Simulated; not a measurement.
The phosphorus ion P10+, configuration [He] 2s2 2p1.

Method: non-relativistic Kohn-Sham, exchange-only LDA, spin-polarised, spherical densities, point nucleus; open shells are filled with parallel spins first; computed with a radial shooting solver on a logarithmic mesh with Libxc functionals.

Energy parts (hartree):
| part | energy |
|---|---|
| total | -274.53990 |
| kinetic | 274.53990 |
| electron-nucleus | -582.06957 |
| Hartree | 44.73259 |
| exchange | -11.74283 |

Orbitals (lengths in bohr, moments of r in powers of bohr; <r^-3> diverges for s and p1/2):
| orbital | occ. | eigenvalue (hartree) | <r^2> | <r^4> | <r^-3> | <1/r> |
|---|---|---|---|---|---|---|
| 1s up | 1 | -91.07682 | 0.01446 | 0.0005343 | - | 14.56 |
| 1s down | 1 | -90.93771 | 0.01441 | 0.0005306 | - | 14.58 |
| 2s up | 1 | -17.72197 | 0.2428 | 0.09905 | - | 3.249 |
| 2s down | 1 | -17.45990 | 0.2459 | 0.1018 | - | 3.222 |
| 2p up | 1 | -16.52519 | 0.1913 | 0.07062 | 91.26 | 3.187 |
| 2p down | 0 | -16.21636 | 0.1946 | 0.07335 | 90.17 | 3.167 |
| 3s up | 0 | -6.88993 | 1.387 | 2.801 | - | 1.328 |
| 3s down | 0 | -6.82622 | 1.408 | 2.886 | - | 1.317 |
| 3p up | 0 | -6.52836 | 1.318 | 2.621 | 22.93 | 1.302 |
| 3p down | 0 | -6.45734 | 1.343 | 2.720 | 22.64 | 1.291 |
| 3d up | 0 | -6.15376 | 1.005 | 1.665 | 3.742 | 1.260 |
| 3d down | 0 | -6.06735 | 1.034 | 1.759 | 3.577 | 1.242 |

The highest occupied level is 2p up at -449.67 eV. Virial ratio -V/T = 2.00000. For comparison, the ionisation energy in NIST's Atomic Spectra Database is 479.44 eV (semi-empirical). In exact Kohn-Sham theory the highest level is minus the ionisation energy, but local and semilocal functionals leave it too shallow, through self-interaction and a potential that decays too fast; potentials with the right tail come closer. Summed over all electrons, <r^2> = 0.7089 bohr^2, which gives a Langevin (diamagnetic) susceptibility term of -0.561 x 10^-6 cm^3/mol. The spin density at the nucleus is -0.480 e/bohr^3 (1s -2.307, 2s 1.827), a Fermi contact field of -25.1 T.

The calculation behind this took 0.09 s (wall time) on one thread of Arm Neoverse N1. The host was shared, so the time is rough.
